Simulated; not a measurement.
Results of a calculation; reference values are marked as such.
Question: All-electron atom: Bk92+ in [He] 2s2 2p1. Level of theory: scalar-relativistic Kohn-Sham, PBEsol, spin-polarised, spherical densities, finite nucleus; open shells are filled with parallel spins first (spin-orbit coupling, left out, can overturn this in heavy ions); Fermi nuclear charge, rms radius 5.82 fm (estimated from 0.836 A^(1/3) + 0.57 fm) (a radial shooting solver on a logarithmic mesh with Libxc functionals). Some entries of the table are withheld. Estimate them.

orbital,occ.,eigenvalue (hartree),<r> (bohr),r(max) (bohr)
1s up,1,-5321.507,(1),0.007353
1s down,1,-5320.410,(2),0.007352
2s up,1,-1339.548,0.05130,0.04361
2s down,1,-1337.376,0.05133,0.04363
2p up,1,-1172.406,0.04794,0.03745
2p down,0,-1170.000,0.04798,0.03747

Answer: 
(1) 1s up <r> (bohr): 0.01257
(2) 1s down <r> (bohr): 0.01256

Run time: the calculation behind this took 0.07 s of wall time on one thread (processor not recorded).
